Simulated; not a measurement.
The numbers below are computed, except where a source is named.
Species: Nb36+. Configuration: [He] 2s2 2p1.

Level of theory: Dirac Kohn-Sham, PBE, spin-unpolarised, spherical densities, point nucleus; open shells are shared between the two j in proportion to 2j + 1 (a radial shooting solver on a logarithmic mesh with Libxc functionals).

Energy parts (hartree):
part                       energy
total                 -2268.41974
kinetic                2376.24755
electron-nucleus      -4740.33934
Hartree                 134.82586
exchange-correlation    -39.15381

Orbitals (lengths in bohr, moments of r in powers of bohr):
orbital      occ.  eigenvalue (hartree)  <1/r>
1s1/2           2             -797.9593  42.53
2s1/2           2             -185.1724  10.31
2p1/2    0.333333             -180.9891  10.24
2p3/2    0.666667             -176.8201  9.786

The highest occupied level is 2p3/2 at -4811.5 eV. Summed over all electrons, <r^2> = 0.07462 bohr^2, which gives a Langevin (diamagnetic) susceptibility term of -0.0591 x 10^-6 cm^3/mol. The density falls to 0.001 e/bohr^3 at r = 0.51 bohr.

Cost: the run behind this took 0.04 s of wall time on one thread (processor not recorded).
